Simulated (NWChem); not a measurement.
|  | SMILES | formula | geometry optimised at |
|---|---|---|---|
| A | [F][AlH][AsH2] | AlAsH3F | PBE0/def2-SVP |
| B | [SiH2](F)S[SiH2]F | Si2H4SF2 | PBE0/def2-SVP |
| C | C=C1C=NC=N1 | C4H4N2 | PBE-D3(BJ)/def2-SVP |
| D | C#CB(N)F | C2H3BFN | PBE0/def2-SVP |

**Question.** Rank by dipole moment, lowest first, as NWChem gives it at r2SCAN0/6-31G*. Flexible species stand in one conformer each, which need not be the lowest.

**Answer.** B (0.55 D), A (1.33 D), D (2.37 D), C (2.66 D)
